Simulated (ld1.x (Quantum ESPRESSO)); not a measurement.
## Logarithmic derivatives: silicon (Si), RRKJ

Si, norm-conserving RRKJ (Kleinman–Bylander form), made with ld1.x (Quantum ESPRESSO) 7.5 (PBE, scalar-relativistic). Core [He], reference 2s2 2p6 3s1.5 3p2.5. Waves: 2p (bound): rc 0.65 bohr; 2s (bound): rc 0.70 bohr. Local part: the s channel. Core correction: Bessel-smoothed model core, default radius (core density twice the valence density).

Occupied shells without a wave of their own: 3p, 3s. They enter only through the test configuration that unscreens the potential, and ld1.x also counts them in the model core charge.

The phase is arctan(r·u′/u) with u = r·R(r), unwrapped; energies in Ry, scanned from -12 to 5 Ry. A pole is an energy at which the radial function vanishes at the test radius. The pseudo phase is shifted by a multiple of π to meet the all-electron one at the reference energy, and phase errors are pseudo minus all-electron; the curves can meet again beyond the range given. Levels narrower than the energy grid can be missing from the lists of poles.

Question: For each channel, where are the poles, and over which energies does the pseudopotential scatter like the atom?

Answer:

```
channel  radius (bohr)  reference energy (Ry)  poles, all-electron  poles, pseudo  unbroken range about the reference energy with phases within 0.05 rad  phase error 1 Ry above the reference energy (rad)
      s           0.80                 -10.32                -4.36          -4.48                                                        the whole range                                             -0.000
      p           0.80                  -7.09                -2.68          -2.70                                                        the whole range                                             -0.000
```

ld1.x takes every shell without a wave as core, so the model core holds the 3p, 3s electrons as well and exchange and correlation see them twice. This cancels in the reference configuration, but the file is broken for other ones, and its errors say nothing about a proper core correction.

Phases in the p channel:

| E (Ry) | all-electron | pseudo |
| --- | --- | --- |
| -12.00 | 0.858 | 0.856 |
| -11.52 | 0.790 | 0.787 |
| -11.04 | 0.704 | 0.701 |
| -10.56 | 0.593 | 0.590 |
| -10.08 | 0.448 | 0.445 |
| -9.60 | 0.261 | 0.258 |
| -9.12 | 0.027 | 0.025 |
| -8.64 | -0.241 | -0.242 |
| -8.16 | -0.509 | -0.510 |
| -7.68 | -0.745 | -0.745 |
| -7.20 | -0.935 | -0.935 |
| -6.72 | -1.082 | -1.082 |
| -6.24 | -1.195 | -1.195 |
| -5.76 | -1.283 | -1.284 |
| -5.28 | -1.353 | -1.354 |
| -4.80 | -1.410 | -1.410 |
| -4.32 | -1.457 | -1.457 |
| -3.84 | -1.496 | -1.497 |
| -3.36 | -1.530 | -1.531 |
| -2.88 | -1.559 | -1.560 |
| -2.40 | -1.585 | -1.587 |
| -1.92 | -1.609 | -1.610 |
| -1.44 | -1.630 | -1.631 |
| -0.96 | -1.649 | -1.651 |
| -0.48 | -1.667 | -1.669 |
| 0.00 | -1.684 | -1.686 |
| 0.48 | -1.700 | -1.702 |
| 0.96 | -1.715 | -1.717 |
| 1.44 | -1.730 | -1.732 |
| 1.92 | -1.744 | -1.746 |
| 2.40 | -1.757 | -1.760 |
| 2.88 | -1.771 | -1.773 |
| 3.36 | -1.784 | -1.787 |
| 3.84 | -1.798 | -1.800 |
| 4.32 | -1.811 | -1.814 |
| 4.80 | -1.825 | -1.828 |

Cost: the run behind this took 1.7 s on one thread (processor not recorded).
